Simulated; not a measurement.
Ideal-gas functions of CHFO3Si, SMILES `O=C1O[Si]1(O)F` at 400 K and 1 bar, from a frequency run at PBE0-D4/def2-TZVP.

Molar mass 108.1 g/mol, point group C1 (symmetry number 1), electronic degeneracy 1, moments of inertia 84.89, 229.227, 264.94 u Å². Harmonic wavenumbers (cm⁻¹, unscaled): 131, 223, 240, 293, 310, 464, 504, 576, 692, 782, 950, 1003, 1105, 1986, 3912.

Use S(trans) = R[1.5 ln M + 2.5 ln T − 1.1517]; rotational temperatures θ = 24.2544 K / I; S(rot) = R[ln(√π/σ · √(T³/θAθBθC)) + 1.5]; for each mode x = 1.438777 ν̃/T, S = R[x/(eˣ − 1) − ln(1 − e⁻ˣ)] and H = RT x/(eˣ − 1); 1 cm⁻¹ = 0.0119627 kJ/mol; R = 8.31446 J/(mol·K).

Q: By hand: the entropy, in J/(mol·K).

A: Translation 173.4. Rotation: θ = 0.2857, 0.1058, 0.0915 K, giving 116.4. Vibration, mode by mode: 14.65, 10.37, 9.79, 8.25, 7.83, 4.96, 4.42, 3.60, 2.59, 2.01, 1.24, 1.06, 0.79, 0.05, 0.00, in all 71.6. Electronic 0.0. Sum 361.4 J/(mol·K).

Q: By hand: H − E and G − E in kJ/mol, counted from the electronic energy.

A: Zero-point energy ½ × 13171 × 0.0119627 = 78.8; thermal vibration 16.3; translation, rotation and pV give 4 RT = 13.3. H − E = 108.4 kJ/mol, and G − E = 108.4 − 400 × 361.4/1000 = -36.2 kJ/mol.

Vibration gives 20 % of the entropy, 14.6 J/(mol·K) of it from the mode under 150 cm⁻¹: soft modes count most, and the harmonic formula is weakest for them. The sum counts one conformer and one mirror image; others add a mixing term.

Wall times of runs on this molecule (7 atoms): PBE0-D4/def2-TZVP relaxation, 22 s; PBE0-D4/def2-TZVP vibrational analysis, 45 s. They ran on 4 threads of Intel Xeon 6975P-C. The hosts were shared, so the times are rough. The program was a development build.
